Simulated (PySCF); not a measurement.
Order these species by their calculated properties.

Each SMILES stands for a single optimised conformer of the isolated species, non-relativistic unless stated. Electronic properties by PySCF.

The conformers computed, where there is a choice (atom-mapped SMILES and torsion angles):
- `[CH3:1][CH2:2][C@H:3]([S:4][CH3:5])[C:6]([CH3:7])([CH3:8])[CH3:9]`: C1–C2–C3–S4 -66°, C2–C3–S4–C5 118°, C2–C3–C6–C7 59°
- `[CH:1]#[C:2][CH2:3][n:4]1[n:5][cH:6][c:7]([C:8]([F:9])([F:10])[F:11])[n:12]1`: C2–C3–N4–N5 -88°, C6–C7–C8–F9 118°
- `[CH3:1][Si:2]([CH3:3])([CH3:4])[n:5]1[cH:6][n:7][c:8]([SiH3:9])[n:10]1`: C1–Si2–N5–C6 -130°
- `[CH3:1][CH2:2][C@:3]([CH3:4])([SH:5])[CH2:6][CH:7]([CH3:8])[CH3:9]`: C1–C2–C3–C4 180°, C2–C3–C6–C7 -161°, C3–C6–C7–C8 172°, H–S5–C3–C2 57°
- `[CH3:1][CH2:2][N:3]([CH3:4])[c:5]1[cH:6][cH:7][cH:8][cH:9][cH:10]1`: C1–C2–N3–C4 81°, C2–N3–C5–C6 174°
- `[CH3:1][CH2:2]/[CH:3]=[CH:4]/[CH2:5][CH3:6]`: C1–C2–C3–C4 -118°, C3–C4–C5–C6 -118°
- `[CH3:1][CH2:2][C@H:3]([CH3:4])[S:5][C:6]([CH3:7])([CH3:8])[CH3:9]`: C1–C2–C3–C4 -173°, C2–C3–S5–C6 -133°, C3–S5–C6–C7 -175°
- `[F:1][C:2]([F:3])=[C:4]([F:5])[C@@H:6]1[CH2:7][CH2:8][SiH2:9]1`: C2–C4–C6–C7 -132°
- `[CH3:1][C:2]([CH3:3])([CH3:4])[c:5]1[cH:6][cH:7][cH:8][n:9][cH:10]1`: C1–C2–C5–C6 0°
- `[CH3:1][SiH2:2][P:3]([SiH3:4])[SiH2:5][CH3:6]`: C1–Si2–P3–Si4 -170°, Si2–P3–Si5–C6 -167°
- `[CH2:1]=[C:2]([F:3])[C:4]#[C:5][C:6](=[O:7])[OH:8]`: H–O8–C6–C5 180°
- `[CH3:1][N:2]([CH3:3])[CH2:4][c:5]1[cH:6][cH:7][cH:8][cH:9][cH:10]1`: C1–N2–C4–C5 -64°, N2–C4–C5–C6 129°

The conformers of `C[C@@H]1C[C@@H]2C[C@H]1C[C@H]2C#N` and `C#CC1=C[C@@H](C(C)C)NC1` aren't listed.

(1) Rank by HOMO energy, highest first (PBE0/pcSseg-1 at GFN2-xTB geometries).
A. `C#CCN1N=CC(C(F)(F)F)=N1`
B. `CC[C@](C)(S)CC(C)C`
C. `C[C@@H]1C[C@@H]2C[C@H]1C[C@H]2C#N`
D. `C#CC1=C[C@@H](C(C)C)NC1`
E. `CC[C@H](SC)C(C)(C)C`
F. `CCN(C)c1ccccc1`
G. `C[Si](C)(C)n1cnc([SiH3])n1`

(2) Rank by smallest rotational constant, lowest first (GFN2-xTB).
A. `C1CCCCC1`
B. `CC(S[C@H](CC)C)(C)C`
C. `CC/C=C/CC`
D. `C#CCn1ncc(C(F)(F)F)n1`
E. `CC[C@H](SC)C(C)(C)C`
F. `FC(F)=C(F)[C@@H]1CC[SiH2]1`

(3) By how much do the two ends of that ranking differ?

(4) Rank by dipole moment, highest first (PBE0/pcSseg-1 at GFN2-xTB geometries).
A. `C=C(F)C#CC(=O)O`
B. `C[SiH2]P([SiH3])[SiH2]C`
C. `CC[C@H](SC)C(C)(C)C`
D. `CC(C)(C)c1cccnc1`
E. `C(N(C)c1ccccc1)C`
F. `CC[C@](C)(S)CC(C)C`

(5) By how much do the two ends of that ranking differ?

(6) Rank by HOMO–LUMO gap, highest first (PBE0/pcSseg-1 at GFN2-xTB geometries).
A. `C#CCn1ncc(C(F)(F)F)n1`
B. `CC[C@](C)(S)CC(C)C`
C. `C[C@@H]1C[C@@H]2C[C@H]1C[C@H]2C#N`
D. `C[Si](C)(C)n1cnc([SiH3])n1`
E. `CN(C)Cc1ccccc1`
F. `CC(C)(C)c1cccnc1`
G. `[C@H](C(C)(C)C)(SC)CC`

(7) By how much do the two ends of that ranking differ?

Results:

(1) F (-5.46 eV), E (-6.17 eV), D (-6.30 eV), B (-6.61 eV), G (-7.66 eV), A (-8.47 eV), C (-8.78 eV).

(2) D (0.472 GHz), F (0.719 GHz), B (0.781 GHz), E (0.833 GHz), C (1.314 GHz), A (2.512 GHz).

(3) By 2.040 GHz, between `C1CCCCC1` and `C#CCn1ncc(C(F)(F)F)n1`.

(4) D (2.48 D), E (2.11 D), F (1.70 D), C (1.51 D), B (0.98 D), A (0.41 D).

(5) By 2.07 D, between `CC(C)(C)c1cccnc1` and `C=C(F)C#CC(=O)O`.

(6) C (9.43 eV), D (7.65 eV), A (7.55 eV), B (7.29 eV), G (7.17 eV), F (6.59 eV), E (6.09 eV).

(7) By 3.34 eV, between `C[C@@H]1C[C@@H]2C[C@H]1C[C@H]2C#N` and `CN(C)Cc1ccccc1`.

Time and hardware: 15 timed runs behind this (PBE0/pcSseg-1 NMR shielding; inputs of 11 to 27 atoms) took 21 s to 2.9 min of wall time each (median 54 s), on one thread of various Arm Neoverse and Intel Xeon processors (where recorded). Some hosts were shared, so the times are rough.
